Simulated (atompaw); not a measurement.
americium (Am): PAW (atompaw) pseudisation with PBEsol, scalar-relativistic reference atom.

atompaw 4.2.0.5 input, output lines left out:

```
Am 95
GGA-PBESOL scalarrelativistic loggrid 2001 logderivrange -6 5 276
7 7 6 5 0 0
7 1 0
6 2 0
5 3 7
0 0 0
c
c
c
c
c
v
v
c
c
c
c
v
v
c
c
c
v
c
c
2
3.00 2.25 2.35 2.10
n
n
y
2.6
n
custom polynom2 7 10 vanderbiltortho sinc
3 0 vpsmatchnc
2.40
2.65
2.10
3.00
3.00
3.00
```

Question: Estimate the cutoffs (Ry, on a coarse ladder) from which the occupation-weighted sum of valence levels, in a spherical-Bessel basis at the reference potential, stays within 10 and 1 mRy of its value at 400 Ry.

Answer: 18 Ry and 35 Ry.

Question: Does the potential have ghost states?

Answer: Ghost states, extra bound levels that the all-electron valence spectrum of the same l lacks: p at -1910.9 eV, s at -1273.0 eV, d at -680.1 eV, s at -234.5 eV, p at -155.6 eV and 1 more. A true bound ghost makes a file unfit for plane-wave use. The logarithmic derivative shows an extra or strongly shifted pseudo pole above the reference energy (p near 1.34 Ry).

Question: Is the overlap operator S = 1 + Σ q|β⟩⟨β| positive definite (Bessel basis up to 400 Ry)?

Answer: Yes: its lowest eigenvalue is 0.12 (p channel).

The atompaw run behind this needed 11 s of wall time on one thread (processor not recorded).
